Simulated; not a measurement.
The same path of C2H6ClGeN (11 atoms, charge 0, multiplicity 1) was run twice with different band settings. Lost on the way: C2–H7. Made: N1–H7.

Level of theory: RKS B3LYP/def2-SVP.

Relaxed end points:

```xyz
11
Properties=species:S:1:pos:R:3
N 0.003 2.237 1.386
C 0.364 1.043 1.141
Ge -0.677 -0.331 0.158
C 0.426 -1.072 -1.314
Cl 1.913 -1.848 -0.632
H -0.936 2.433 1.009
H 1.363 0.736 1.503
H -1.086 -1.496 1.082
H -1.936 0.362 -0.422
H -0.119 -1.838 -1.883
H 0.750 -0.284 -2.007
```

```xyz
11
Properties=species:S:1:pos:R:3
N 0.362 1.632 1.560
C 0.178 1.485 0.279
Ge -0.824 -0.143 -0.206
C 0.361 -1.211 -1.379
Cl 1.805 -1.791 -0.449
H 0.047 1.001 2.315
H 0.887 2.439 1.913
H -1.255 -1.041 0.999
H -2.076 0.266 -1.017
H -0.150 -2.095 -1.783
H 0.729 -0.598 -2.212
```

Common settings: movable images 7; spring 5.0 eV/Å²; start path through a guess of the saddle point; force threshold 0.05 eV/Å; iteration limit 60; end points relaxed.

| run | climbing image | optimiser |
| --- | --- | --- |
| 1 | yes | quadratic models (default) |
| 2 | from the first iteration | lbfgs |

Problem. What does each run give, and how far can it be trusted?

Solution. Run 1: converged after 26 iterations, highest image 3.476 eV above the first end. The profile has 2 maxima (images 2, 4) with wells between them (image 3): this band takes more than one step, which may be the mechanism or a detour left from its start path. Neighbouring images differ by up to 3.5 eV, so the band resolves the path poorly. A vibrational analysis at the climbing image gives one clearly imaginary mode, 2060i cm⁻¹: a first-order saddle point.
Run 2: converged after 47 iterations, highest image 3.548 eV above the first end. Neighbouring images differ by up to 2.4 eV, so the band resolves the path poorly. The order of the stationary point at the top wasn't checked.
The orbitals stay closed-shell, which can raise the energy where a bond breaks towards radicals; this wasn't checked here.

Wall times: B3LYP/def2-SVP relaxation (2 runs, 11 atoms), 38 to 50 s each; B3LYP/def2-SVP vibrational analysis, 79 s; B3LYP/def2-SVP path search (2 runs, 11 atoms), 5.3 to 8.9 min each. They ran on 2 threads of AMD EPYC 9R45 (Zen 5). Launch command: `dft run input.yaml --threads 2 --pin off --max-ram 3072MiB --backend cpu --events-out ev --progress --plain --runs-dir out`. The times give a sense of scale, and aren't a controlled comparison. The hosts were shared, so the times are rough. The program was a development build.
